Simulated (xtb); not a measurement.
Someone meant to run GFN2-xTB (xtb) on BiI$_{3}$, singlet, at a GFN2-xTB geometry (such geometries of metal compounds can be far from the true shape), atoms displaced at random by about 0.06 Å a coordinate.

Input for xtb:
```
$ xtb mol.xyz --gfn 2 --chrg 0 --uhf 0 --hess --json

# file mol.xyz
4

Bi    -0.08383129    -0.01114630     0.88413277
I      0.49362952    -2.31945771    -0.42822224
I      1.92753580     1.58945146    -0.54831527
I     -2.25136250     0.86141236    -0.54541865
```

What the program printed (banner, timings and long lists left out):

```
   ID    Z sym.   atoms
    1   83 Bi     1
    2   53 I      2-4

           -------------------------------------------------
          |                Calculation Setup                |
           -------------------------------------------------

           -------------------------------------------------
          |                 G F N 2 - x T B                 |
           -------------------------------------------------

          ...................................................
          :                      SETUP                      :
          :.................................................:
          :  # basis functions                  34          :
          :  # atomic orbitals                  31          :
          :  # shells                           11          :
          :  # electrons                        26          :
          :  max. iterations                   250          :
          :  Hamiltonian                  GFN2-xTB          :
          :  restarted?                      false          :
          :  GBSA solvation                  false          :
          :  PC potential                    false          :
          :  electronic temp.          300.0000000     K    :
          :  accuracy                    1.0000000          :
          :  -> integral cutoff          0.2500000E+02      :
          :  -> integral neglect         0.1000000E-07      :
          :  -> SCF convergence          0.1000000E-05 Eh   :
          :  -> wf. convergence          0.1000000E-03 e    :
          :  Broyden damping             0.4000000          :
          :  net charge                          0          :
          :  unpaired electrons                  0          :
          ...................................................

 iter      E             dE          RMSdq      gap      omega  full diag
   1    -13.8856331 -0.138856E+02  0.252E+01    3.64       0.0  T
   2    -13.9498051 -0.641719E-01  0.719E+00    4.86       1.0  T
   3    -13.9732761 -0.234710E-01  0.930E+00    3.81       1.0  T
   4    -13.9953707 -0.220946E-01  0.188E+00    4.20       1.0  T
   5    -13.9955044 -0.133725E-03  0.142E+00    4.23       1.0  T
   6    -13.9959040 -0.399644E-03  0.254E-01    4.21       1.0  T
   7    -13.9959040  0.688546E-07  0.225E-01    4.22       1.0  T
   8    -13.9959162 -0.122699E-04  0.929E-02    4.22       1.0  T
   9    -13.9959184 -0.212439E-05  0.546E-02    4.22       1.0  T
[...]
         :: total energy             -13.983253931698 Eh    ::
[...]
       4    132.55    -0.86725 ( 98.02%)    -0.76772 (  1.98%)    -0.86527
       5    215.66    -0.59487 ( 99.71%)    -0.62352 (  0.29%)    -0.59495
       6    227.82    -0.56532 ( 99.77%)    -0.60728 (  0.23%)    -0.56541
   ------------------------------------------------------------------------

   temp. (K)  partition function   enthalpy   heat capacity  entropy
                                   cal/mol     cal/K/mol   cal/K/mol   J/K/mol
 298.15  VIB   424.                 2642.003     10.137     19.204
         ROT  0.501E+07              888.752      2.981     33.637
         INT  0.212E+10             3530.756     13.118     52.842
         TR   0.139E+29             1481.254      4.968     44.987
         TOT                        5012.0094    18.0859    97.8285   409.3145

       T/K    H(0)-H(T)+PV         H(T)/Eh          T*S/Eh         G(T)/Eh
   ------------------------------------------------------------------------
    298.15    0.798715E-02    0.966725E-02    0.464815E-01   -0.368142E-01
   ------------------------------------------------------------------------

         :::::::::::::::::::::::::::::::::::::::::::::::::::::
         ::                  THERMODYNAMIC                  ::
         :::::::::::::::::::::::::::::::::::::::::::::::::::::
         :: total free energy         -14.020068162086 Eh   ::
         ::.................................................::
         :: total energy              -13.983253931701 Eh   ::
         :: zero point energy           0.001680106255 Eh   ::
         :: G(RRHO) w/o ZPVE           -0.038494336640 Eh   ::
         :: G(RRHO) contrib.           -0.036814230385 Eh   ::
         :::::::::::::::::::::::::::::::::::::::::::::::::::::

           -------------------------------------------------
          | TOTAL ENERGY              -13.983253931701 Eh   |
          | TOTAL ENTHALPY            -13.973586680019 Eh   |
          | TOTAL FREE ENERGY         -14.020068162086 Eh   |
          | GRADIENT NORM               0.041666282120 Eh/α |
          | HOMO-LUMO GAP               4.220653795765 eV   |
           -------------------------------------------------
########################################################################
[WARNING] Runtime exception occurred
-1- hessian_numhess: Hessian on incompletely optimized geometry!
########################################################################

normal termination of xtb
```

### Question
Diagnose this run.

### Answer
--hess was run on a geometry that wasn't optimised. The run ends without an error, but with the wrong result: -13.98325 Eh against -13.98862 Eh for the correct input (3.37 kcal/mol). Signs: gap 4.22 eV in place of 5.11 eV; gradient norm 0.042 Eh/bohr in place of 0.001 Eh/bohr. Mend: use --ohess.
```diff
-$ xtb mol.xyz --gfn 2 --chrg 0 --uhf 0 --hess --json
+$ xtb mol.xyz --gfn 2 --chrg 0 --uhf 0 --ohess --json
```
